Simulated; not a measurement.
All-electron atom: neutral livermorium in [Rn] 5f14 6d10 7s2 7p2 6f2 (a chosen configuration; the ground configuration is not known).

Method: Dirac Kohn-Sham, exchange-only PBE, spin-unpolarised, spherical densities, point nucleus; open shells fill j = l - 1/2 first; computed with a radial shooting solver on a logarithmic mesh with Libxc functionals.

Energy parts (eV):
part                   energy
total             -1428801.62
kinetic            2220505.03
electron-nucleus  -4127454.70
Hartree             498688.23
exchange            -20540.19

Orbitals (lengths in bohr, moments of r in powers of bohr; <r^-3> diverges for s and p1/2; r(max) is where P^2 peaks):
| orbital | occ. | eigenvalue (eV) | <1/r> | <r^2> | <r^-3> | r(max) |
|---|---|---|---|---|---|---|
| 1s1/2 | 2 | -213593.3 | 215.8 | 0.0001205 | - | 0.004631 |
| 2s1/2 | 2 | -44250.50 | 58.53 | 0.001705 | - | 0.03183 |
| 2p1/2 | 2 | -42846.26 | 57.90 | 0.001087 | - | 0.02022 |
| 2p3/2 | 4 | -29395.46 | 29.99 | 0.002243 | 85050 | 0.03315 |
| 3s1/2 | 2 | -11954.02 | 19.97 | 0.01145 | - | 0.09267 |
| 3p1/2 | 2 | -11347.38 | 19.71 | 0.01001 | - | 0.08424 |
| 3p3/2 | 4 | -8069.213 | 12.28 | 0.01604 | 23540 | 0.1092 |
| 3d3/2 | 4 | -7260.174 | 12.18 | 0.01168 | 4275 | 0.08222 |
| 3d5/2 | 6 | -6734.247 | 11.21 | 0.01318 | 2749 | 0.08811 |
| 4s1/2 | 2 | -3487.639 | 8.351 | 0.05163 | - | 0.2060 |
| 4p1/2 | 2 | -3203.712 | 8.175 | 0.05016 | - | 0.2009 |
| 4p3/2 | 4 | -2258.221 | 5.669 | 0.07416 | 7020 | 0.2461 |
| 4d3/2 | 4 | -1861.378 | 5.502 | 0.06991 | 1256 | 0.2321 |
| 4d5/2 | 6 | -1717.070 | 5.152 | 0.07652 | 776.2 | 0.2432 |
| 4f5/2 | 6 | -1197.775 | 4.944 | 0.06468 | 213.6 | 0.1977 |
| 4f7/2 | 8 | -1154.820 | 4.814 | 0.06754 | 191.9 | 0.2024 |
| 5s1/2 | 2 | -949.5368 | 3.833 | 0.1973 | - | 0.4089 |
| 5p1/2 | 2 | -823.6921 | 3.694 | 0.2046 | - | 0.4128 |
| 5p3/2 | 4 | -545.7828 | 2.729 | 0.2975 | 2058 | 0.4964 |
| 5d3/2 | 4 | -375.7552 | 2.531 | 0.3302 | 337.1 | 0.5100 |
| 5d5/2 | 6 | -338.0147 | 2.386 | 0.3612 | 203.8 | 0.5324 |
| 5f5/2 | 6 | -135.0556 | 2.043 | 0.4662 | 43.70 | 0.5622 |
| 5f7/2 | 8 | -126.5446 | 1.990 | 0.4883 | 38.62 | 0.5740 |
| 6s1/2 | 2 | -198.9393 | 1.729 | 0.7829 | - | 0.7977 |
| 6p1/2 | 2 | -152.0371 | 1.605 | 0.8831 | - | 0.8343 |
| 6p3/2 | 4 | -88.5995 | 1.195 | 1.375 | 441.1 | 1.024 |
| 6d3/2 | 4 | -36.3314 | 0.9583 | 2.106 | 51.40 | 1.183 |
| 6d5/2 | 6 | -30.7796 | 0.8911 | 2.404 | 29.29 | 1.251 |
| 6f5/2 | 2 | -0.3105 | 0.1153 | 147.1 | 0.02265 | 8.750 |
| 6f7/2 | 0 | -0.3069 | 0.1138 | 149.4 | 0.01904 | 8.795 |
| 7s1/2 | 2 | -28.8256 | 0.6796 | 4.179 | - | 1.731 |
| 7p1/2 | 2 | -17.5999 | 0.5712 | 5.789 | - | 1.962 |
| 7p3/2 | 0 | -10.2204 | 0.4126 | 10.29 | 45.91 | 2.600 |
| 7d3/2 | 0 | -2.7490 | 0.2410 | 30.31 | 2.289 | 4.157 |
| 7d5/2 | 0 | -2.4992 | 0.2262 | 34.32 | 1.348 | 4.392 |

The highest occupied level is 6f5/2 at -0.310 eV. The configuration is held as typed, so some empty levels lie below it. The density falls to 0.001 e/bohr^3 at r = 4.05 bohr. Summed over all electrons, <r^2> = 360.5 bohr^2, which gives a Langevin (diamagnetic) susceptibility term of -286 x 10^-6 cm^3/mol.

The calculation behind this took 0.25 s on one thread (processor not recorded).
